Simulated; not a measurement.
C17H28O, relaxed as a triplet with UKS PBE-D4/def2-SVP, starting from a model built from a lattice or polyhedron. Force threshold 0.03 eV/Å.

In the triplet geometry the species has come apart into loosely held pieces. The relaxation made no stability test and no search for a lower SCF solution. At PBE-D4/def2-SVP a singlet of charge 0 lies 3.36 eV below the triplet, each at its own geometry.

Start:

```xyz
46

C    -0.9924   -2.4910   -0.1518
C     0.1164   -2.6424    2.0877
C    -1.7840   -1.0193    1.7282
O    -0.5546   -0.0063   -0.2222
C     0.5578   -0.1634    2.0361
C    -1.2196    2.6044   -2.5408
C    -0.1147    2.4588   -0.2980
C     1.3584   -1.6257    0.1290
C     1.7529    0.8264    0.0665
C     0.6758    0.9839   -2.1869
C    -1.2280   -2.3909    1.4101
C     0.0234   -1.3833   -0.5725
C    -0.6919    1.2089   -2.9053
C     1.1086   -1.5485    1.6919
C    -0.7918    0.0710    1.3131
C     1.5739    0.9310    1.6084
C    -1.4341    2.6944   -1.0267
C     2.3596   -0.5592   -0.2916
H    -0.6249   -3.4492   -0.3925
H    -1.9591   -2.3415   -0.6459
H     0.5116   -3.6177    1.8659
H    -0.0457   -2.5889    3.1701
H    -2.7098   -0.8794    1.2431
H    -1.9250   -0.9607    2.8046
H    -1.4904    0.1327   -0.7452
H     0.4125   -0.0980    3.1290
H    -2.1726    2.7654   -3.0654
H    -0.5370    3.3547   -2.8281
H    -0.2461    2.5254    0.7843
H     0.6031    3.2297   -0.6037
H     1.7461   -2.5984   -0.0952
H     2.5185    1.5801   -0.2140
H     1.0706   -0.0056   -2.4194
H     1.3724    1.7607   -2.4841
H    -1.9286   -3.1600    1.6656
H     0.1551   -1.4795   -1.6232
H    -1.3590    0.4579   -2.5828
H    -0.5137    1.1594   -3.9826
H     2.0635   -1.7077    2.1940
H    -1.1823    1.0597    1.5636
H     1.1776    1.9021    1.9037
H     2.5507    0.7691    2.1121
H    -2.1517    1.9042   -0.7266
H    -1.8489    3.6638   -0.7781
H     2.5119   -0.6102   -1.3549
H     3.2857   -0.7167    0.2304
```

| step | energy (eV) | largest force component (eV/Å) | SCF passes |
| --- | --- | --- | --- |
| 1 | -20083.5991 | 3.311 | 28 |
| 2 | -20085.3789 | 1.450 | 34 |
| 3 | -20085.7113 | 0.917 | 36 |
| 4 | -20085.9952 | 0.427 | 34 |
| 5 | -20086.0986 | 0.474 | 29 |
| 6 | -20086.1776 | 0.549 | 29 |
| 7 | -20086.3001 | 0.634 | 29 |
| 8 | -20086.4917 | 0.849 | 30 |
| 9 | -20086.7858 | 1.050 | 28 |
| 10 | -20087.1607 | 1.098 | 28 |
| 11 | -20087.5289 | 0.933 | 26 |
| 13 | -20088.3558 | 1.833 | 26 |
| 15 | -20089.5068 | 2.143 | 25 |
| 17 | -20090.5645 | 0.531 | 25 |
| 19 | -20090.7903 | 0.268 | 20 |
| 21 | -20090.8264 | 0.110 | 21 |
| 23 | -20090.8357 | 0.111 | 21 |
| 25 | -20090.8401 | 0.045 | 21 |
| 27 | -20090.8420 | 0.086 | 20 |
| 29 | -20090.8438 | 0.207 | 20 |
| 31 | -20090.8455 | 0.019 | 21 |
| 33 | -20090.8477 | 0.115 | 21 |
| 35 (rejected) | -20090.8462 | 0.600 | 23 |
| 37 (rejected) | -20090.8534 | 0.235 | 21 |
| 39 | -20090.8550 | 0.055 | 21 |
| 41 | -20090.8556 | 0.050 | 15 |
| 42 | -20090.8558 | 0.009 | 14 |

Force components are those of the run's own axes.

End:

```
atom    x (Å)    y (Å)    z (Å)
  C1  -0.9726  -2.6168  -0.1142
  C2  -0.0178  -2.8141   2.2045
  C3  -1.7643  -1.0822   1.6811
  O4  -0.3586  -0.2639  -0.1258
  C5   0.6254  -0.3611   2.1149
  C6  -1.6104   2.5666  -2.6513
  C7  -0.3201   3.2485  -0.5059
  C8   1.4149  -1.8951   0.3233
  C9   2.3622   0.4435   0.4631
 C10   0.6245   1.3138  -2.9261
 C11  -1.2928  -2.5196   1.3897
 C12   0.1143  -1.5836  -0.4477
 C13  -0.8604   1.2594  -3.0314
 C14   1.0893  -1.8105   1.8338
 C15  -0.6451  -0.1117   1.2747
 C16   1.7463   0.6508   1.8057
 C17  -1.6601   2.8892  -1.1515
 C18   2.5675  -0.9423  -0.0495
 H19  -0.6205  -3.6359  -0.3812
 H20  -1.8784  -2.4078  -0.7207
 H21   0.3307  -3.8509   2.0065
 H22  -0.2370  -2.7499   3.2924
 H23  -2.6823  -0.8474   1.1029
 H24  -2.0056  -0.9528   2.7575
 H25   0.3772   2.3877  -0.5114
 H26   0.3433  -0.2668   3.1867
 H27  -2.6540   2.4792  -3.0261
 H28  -1.1591   3.4221  -3.2038
 H29  -0.4566   3.5655   0.5497
 H30   0.1744   4.0862  -1.0417
 H31   1.7145  -2.9357   0.0697
 H32   2.8523   1.2888  -0.0445
 H33   1.1513   0.8753  -2.0656
 H34   1.2085   1.9268  -3.6331
 H35  -2.0901  -3.2447   1.6577
 H36   0.3138  -1.5534  -1.5397
 H37  -1.2523   0.4415  -2.3908
 H38  -1.1469   1.0187  -4.0826
 H39   2.0083  -2.0260   2.4232
 H40  -0.9749   0.9425   1.3838
 H41   1.3642   1.6898   1.9080
 H42   2.5218   0.5422   2.6108
 H43  -2.1056   2.0212  -0.6160
 H44  -2.3713   3.7326  -1.0053
 H45   2.7221  -0.9395  -1.1507
 H46   3.5100  -1.3802   0.3767
```

Bonds lost: O4–H25 (atoms count from 1). Bonds formed: C7–H25 (atoms count from 1).

The force fell under the threshold at step 31, but the optimiser went on and released 0.010 eV more. No frequencies were taken in this run, so the end may be a saddle point.

It took 3.1 min on 2 threads of AMD EPYC 7R13 on a shared host and a share (18 GiB) of an NVIDIA H100 80GB HBM3.
